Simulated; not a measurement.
`[NH2][AlH][O][SiH2][SiH3]` + CH₄ → `[CH3][AlH][O][SiH2][SiH3]` + NH₃  (formal exchange of groups at the Al–N bond)

Computed with an electronic-structure code on PBE0-D4/def2-TZVP structures; ΔE is electronic, products minus reactants. CCSD(T)/CBS adds triple-zeta CCSD(T) − MP2 to the extrapolated MP2 energy (def2 sets, frozen cores). This one scheme is used for every species. Functionals use def2-TZVPP. One conformer a species, not always the lowest.

CCSD(T)/CBS gives +23.8 kcal/mol.

Another level gave +24.8 kcal/mol. Which?
A. B2PLYP/def2-TZVPP
B. PBE0-D4/def2-TZVPP
C. HF/def2-TZVPP
D. ωB97X-V/def2-TZVPP

A. B2PLYP 24.8, PBE0-D4 22.6, ωB97X-V 23.7, HF/def2-TZVPP 26.0 kcal/mol.

Largest T1 diagnostic among the species: 0.012.

In def2-TZVPP, CCSD(T) changes the Hartree–Fock value by −2.1 kcal/mol (the triples alone add −0.3 kcal/mol) and MP2 changes it by −1.6 kcal/mol.

CCSD(T)/CBS has its own doubt, a few kJ/mol and more with outer-core shells, so smaller differences from it don't rank the levels.

Wall-clock times of runs on species here (4 to 14 atoms): PBE0-D4/def2-TZVPP single point (4 runs), 0.25 to 6 s each; CCSD(T)/def2-TZVPP single point (4 runs), 0.55 s to 18 min each. They ran on 2 to 4 threads of AMD EPYC 7R13 or Arm Neoverse V1 (where recorded). Some hosts were shared, and the program was a development build.
